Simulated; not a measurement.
C10HCo3O9 (relaxed from a model of Co3(CO)9(mu3-CH), whose bonding it doesn't keep), 23 atoms. Hardware: 2 threads of AMD EPYC 7R13 on a shared host and a share (18 GiB) of an NVIDIA H100 80GB HBM3.

Single mean-field runs in def2-TZVP are fitted with def2-universal-jkfit.

(1) How many basis functions does each of these runs have, and roughly what does it cost? ωB97X-V/def2-TZVP, charge 0 singlet, energy and forces, from earlier orbitals; PBE with 10 % exact exchange/def2-SVP, charge 0 singlet, energy, from earlier orbitals; PBE-D4/def2-TZVP, charge 0 singlet, energy and forces, from earlier orbitals; PBE0-D4/def2-TZVP, charge -1 doublet at the geometry of the charge 0 singlet, energy; PBE-D4/def2-SVP, charge 0 singlet, relaxation, 23 steps; PBE with 35 % exact exchange/def2-SVP, charge 0 singlet, energy, from earlier orbitals; PBE with 15 % exact exchange/def2-SVP, charge 0 singlet, energy, from earlier orbitals; PBE0-D4/def2-SVP, charge 0 singlet, energy, from earlier orbitals; PBE-D4/def2-SVP, charge 0 singlet, energy, from earlier orbitals; B3LYP-D4/def2-TZVP, charge 0 singlet, energy, from earlier orbitals; PBE0-D4/def2-TZVP, charge 0 singlet, energy, from earlier orbitals; PBE-D4/def2-SVP, charge -1 doublet, relaxation, 4 steps.

Answers

(1) Other jobs shared the machine, so times can vary by a factor of up to 3.

| run | functions | fitting or Cholesky vectors | wall time | peak host memory (GiB) |
| --- | --- | --- | --- | --- |
| PBE0-D4/def2-TZVP, charge 0 singlet, energy, from earlier orbitals | 730 | 2253 | 4.7 s | 1.1 |
| PBE-D4/def2-SVP, charge 0 singlet, energy, from earlier orbitals | 364 | 4083 | 5 s | 1.1 |
| PBE with 35 % exact exchange/def2-SVP, charge 0 singlet, energy, from earlier orbitals | 364 | 3643 | 5.5 s | 1 |
| PBE with 10 % exact exchange/def2-SVP, charge 0 singlet, energy, from earlier orbitals | 364 | 3643 | 5.5 s | 1 |
| B3LYP-D4/def2-TZVP, charge 0 singlet, energy, from earlier orbitals | 730 | 2253 | 5.5 s | 1.1 |
| PBE with 15 % exact exchange/def2-SVP, charge 0 singlet, energy, from earlier orbitals | 364 | 3643 | 6 s | 1 |
| PBE-D4/def2-TZVP, charge 0 singlet, energy and forces, from earlier orbitals | 730 | 2253 | 7 s | 1.1 |
| PBE0-D4/def2-SVP, charge 0 singlet, energy, from earlier orbitals | 364 | 3643 | 7.5 s | 1 |
| PBE0-D4/def2-TZVP, charge -1 doublet at the geometry of the charge 0 singlet, energy | 730 | 2253 | 12 s | 1.3 |
| ωB97X-V/def2-TZVP, charge 0 singlet, energy and forces, from earlier orbitals | 730 | 2253 | 14 s | 1.7 |
| PBE-D4/def2-SVP, charge -1 doublet, relaxation, 4 steps | 364 | 4083 | 19 s | 1.1 |
| PBE-D4/def2-SVP, charge 0 singlet, relaxation, 23 steps | 364 | 4083 | 66 s | 1.1 |
